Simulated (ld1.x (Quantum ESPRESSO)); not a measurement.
iodine (I) PAW: all-electron and pseudo phase curves

```json
{
 "Element": "I (Z = 53)",
 "Generator": "ld1.x (Quantum ESPRESSO) 7.5",
 "Type": "PAW",
 "Functional": "PBE",
 "Relativity": "non-relativistic",
 "Frozen core": "[Kr]",
 "Valence charge": "17",
 "Reference configuration": "4d10 5s2 5p5",
 "Partial waves": "5s (bound): rcut 1.45, rcutus 2.00 bohr; 5s channel at 0.25 Ry: rcut 1.45, rcutus 2.00 bohr; 5p (bound): rcut 1.65, rcutus 2.30 bohr; 5p channel at -0.2 Ry: rcut 1.65, rcutus 2.30 bohr; 4d (bound): rcut 1.50, rcutus 1.60 bohr; 4d channel at -0.65 Ry: rcut 1.50, rcutus 1.60 bohr",
 "Local potential": "all-electron potential smoothed inside 1.40 bohr (lloc = -1)",
 "Core correction": "Bessel-smoothed model core, default radius (core density twice the valence density)",
 "Augmentation charge": "PSQ, inside the norm-conserving radii"
}
```

The phase is arctan(r·u′/u) with u = r·R(r), unwrapped; energies in Ry, scanned from -6 to 5 Ry. A pole is an energy at which the radial function vanishes at the test radius. The pseudo phase is shifted by a multiple of π to meet the all-electron one at the reference energy, and phase errors are pseudo minus all-electron; the curves can meet again beyond the range given. Levels narrower than the energy grid can be missing from the lists of poles.

| channel | radius (bohr) | reference energy (Ry) | poles, all-electron | poles, pseudo | unbroken range about the reference energy with phases within 0.05 rad | phase error 1 Ry above the reference energy (rad) |
| --- | --- | --- | --- | --- | --- | --- |
| s | 2.49 | -1.18 | 0.07 | 0.07 | below 4.2 | -0.000 |
| p | 2.49 | -0.53 | 1.28 | 1.01, 1.31 | below 1.0 | -0.000 |
| d | 2.49 | -3.87 | -3.84, 3.58 | -3.84, 2.90 | below 0.8 | -0.000 |

Note: ghost state, extra bound levels that the all-electron valence spectrum of the same l lacks: s at -142.8 eV. A true bound ghost makes a file unfit for plane-wave use.

Phases in the d channel:

| E (Ry) | all-electron | pseudo |
| --- | --- | --- |
| -6.00 | 1.401 | 1.401 |
| -5.74 | 1.397 | 1.396 |
| -5.48 | 1.391 | 1.391 |
| -5.22 | 1.386 | 1.386 |
| -4.96 | 1.379 | 1.379 |
| -4.70 | 1.371 | 1.371 |
| -4.44 | 1.359 | 1.359 |
| -4.18 | 1.335 | 1.335 |
| -3.92 | 0.944 | 0.943 |
| -3.66 | -1.737 | -1.738 |
| -3.40 | -1.769 | -1.769 |
| -3.14 | -1.785 | -1.785 |
| -2.88 | -1.798 | -1.799 |
| -2.62 | -1.812 | -1.812 |
| -2.36 | -1.826 | -1.827 |
| -2.10 | -1.842 | -1.843 |
| -1.84 | -1.861 | -1.861 |
| -1.58 | -1.883 | -1.883 |
| -1.32 | -1.909 | -1.909 |
| -1.06 | -1.941 | -1.941 |
| -0.80 | -1.983 | -1.983 |
| -0.54 | -2.039 | -2.039 |
| -0.28 | -2.116 | -2.116 |
| -0.02 | -2.231 | -2.232 |
| 0.24 | -2.412 | -2.417 |
| 0.50 | -2.715 | -2.732 |
| 0.76 | -3.181 | -3.223 |
| 1.02 | -3.687 | -3.744 |
| 1.28 | -4.045 | -4.100 |
| 1.54 | -4.261 | -4.312 |
| 1.80 | -4.395 | -4.444 |
| 2.06 | -4.484 | -4.534 |
| 2.32 | -4.548 | -4.601 |
| 2.58 | -4.596 | -4.655 |
| 2.84 | -4.634 | -4.703 |
| 3.10 | -4.665 | -4.748 |
| 3.36 | -4.692 | -4.797 |
| 3.62 | -4.716 | -4.856 |
| 3.88 | -4.737 | -4.940 |
| 4.14 | -4.758 | -5.086 |
| 4.40 | -4.777 | -5.442 |
| 4.66 | -4.797 | -6.455 |
| 4.92 | -4.817 | -7.247 |

The run behind this took 1.5 s of wall time on one thread (processor not recorded).
